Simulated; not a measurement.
H2Sb, charge +1, singlet, geometry from GFN2-xTB (a state made from the parent by changing its charge) (core potentials on Sb). Base run: HF/def2-SVP.

The program was given this input:
Input:
```yaml
crystal:
  periodic: [false, false, false]
  atoms:
    - {symbol: Sb, position_ang: [0.00091529, 0.04574701, 0.00212934]}
    - {symbol: H, position_ang: [-1.22925300, -1.14346040, -0.03197396]}
    - {symbol: H, position_ang: [1.18257339, -1.18963699, -0.07662236]}
basis:
  gaussian:
    orbitals: def2-SVP
hamiltonian:
  xc: hf
total_charge: 1
```

The base run was repeated with changes; each row names its change, and settings that it needs were set with it.

| change | basis functions | E (Eh) |
|---|---|---|
| base | 36 | -240.09161 |
| basis = x2c-SVPall; relativity = none | 46 | -6162.66114 |
| basis = jorge-DZP-DKH; relativity = spin-free X2C; nucleus = Gaussian | 58 | -6471.23318 |
| basis = ANO-RCC-VDZP; relativity = spin-free X2C; nucleus = Gaussian | 53 | -6478.56007 |
| basis = jorge-DZP-DKH; relativity = none | 58 | -6248.26344 |
| basis = x2c-SVPall; relativity = spin-free X2C; nucleus = Gaussian | 46 | -6478.07595 |
| basis = ANO-RCC-VDZP; relativity = spin-free X2C | 53 | -6478.74743 |
| basis = x2c-SVPall; relativity = spin-free X2C | 46 | -6478.21629 |
| basis = ANO-RCC-VDZP; relativity = none | 53 | -6121.06505 |
| basis = jorge-DZP-DKH; relativity = spin-free X2C | 58 | -6471.39296 |

Absolute energies of different levels of theory aren't comparable as measures of quality.

The program warned in this series: the basis is contracted for relativity, which the run leaves out.

Basis sets contracted for a relativistic Hamiltonian are a mismatch without it, so the rows without relativity aren't non-relativistic limits. No row has spin-orbit coupling; sets with core potentials leave out the core electrons.
